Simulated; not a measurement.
Q: These are the eigenvalues of the occupied orbitals of an atom or ion with whole-number occupations (hartree). Calculated with a radial shooting solver on a logarithmic mesh with Libxc functionals: Dirac Kohn-Sham, PBE, spin-unpolarised, spherical densities, finite nucleus; Fermi nuclear charge, rms radius of each element as measured or else 0.836 A^(1/3) + 0.57 fm.

orbital  eigenvalue
1s1/2     -3923.329
2s1/2     -723.6419
2p1/2     -697.5925
2p3/2     -578.1771
3s1/2     -180.4821
3p1/2     -168.5245
3p3/2     -141.2585
3d3/2     -121.8790
3d5/2     -116.2528
4s1/2     -44.89477
4p1/2     -39.53959
4p3/2     -32.55559
4d3/2     -23.90245
4d5/2     -22.60740
4f5/2     -11.26942
4f7/2     -10.94325
5s1/2      -9.68563
5p1/2      -7.66712
5p3/2      -6.10123
5d3/2      -3.14964
5d5/2      -2.92290
6s1/2      -1.56493
6p1/2      -1.00279
6p3/2      -0.75235
7s1/2      -0.18503
7p1/2      -0.08798
7p3/2      -0.06528

Which element is it, and in what charge state? The configuration may be excited. Open shells, if any, are shared by 2j + 1.

A: Z = 89, actinium, charge 0: Ac in [Rn] 7s2 7p1. The list shows which subshells hold electrons but not how many an open one holds; the 1s level, -3923.3 hartree, gives Z - s = 88.6 by -(Z - s)^2/2, which with screening and relativity narrows Z to a few neighbours, and the depths of the outer levels then fix element, charge and occupations together.

Time and hardware: the calculation behind this took 0.25 s of wall time on one thread (processor not recorded).
